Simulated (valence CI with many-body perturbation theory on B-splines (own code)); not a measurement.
## Forbidden lines of Fm³⁶⁺

Computed by valence CI with perturbative core correlation (CI+MBPT): four valence electrons over a frozen Dirac-Fock core [Kr] 4d10 4f14, radial functions for each j: 11 s, 11 p, 9 d, 7 f, 5 g, 2 h, 1 i, with the one-electron correlation potential Σ1, the two-electron term Σ2, the three-electron term Σ3, Breit, model QED; selected CI, second order for the rest (own B-spline code, finite nucleus).

The last digits are not significant, and no measured levels were compared; by estimate large intervals hold to a few tenths of a per cent, small ones and those within an open d or f shell to about a per cent. The list stops below the first excitations out of the core.

Lines 1 to 6 of 6 in falling wavelength, among levels below 2016300 cm⁻¹, chosen from the decays that carry over 1 % of a level's rate. Wavelengths and rates use the calculated energies. Electric multipoles are in the length gauge, E1 and E2 with the static RPA response of the core. Weak lines are less certain than strong ones. Lines between different terms over intervals too small for the method are left out, as are lines whose strength nearly cancels.

Levels are named by their leading jj configuration (3d3/2^4 stands for four electrons in 3d with j = 3/2), which in mixed levels can hold well under half, so a name can repeat and another be missing.

```tsv
λ vac (Å)	Upper	Lower	Type	A (s⁻¹)	Branch %
102.8	(5s^2 5p1/2 5p3/2) J=1	(5s^2 5p1/2^2) J=0	M1	1.04e+07	100.0
100.8	(5s^2 5p3/2^2) J=2	(5s^2 5p1/2 5p3/2) J=2	M1	8.25e+06	22.2
100.8	(5s^2 5p3/2^2) J=2	(5s^2 5p1/2 5p3/2) J=2	E2	3.43e+06	9.2
100.3	(5s^2 5p1/2 5p3/2) J=2	(5s^2 5p1/2^2) J=0	E2	1.90e+06	100.0
98.38	(5s^2 5p3/2^2) J=2	(5s^2 5p1/2 5p3/2) J=1	M1	8.42e+06	22.7
98.38	(5s^2 5p3/2^2) J=2	(5s^2 5p1/2 5p3/2) J=1	E2	1.58e+06	4.2
```

Cost: the calculation behind this took 1.7 min of wall time on one thread of Arm Neoverse V2. The host was shared, so the time is rough.
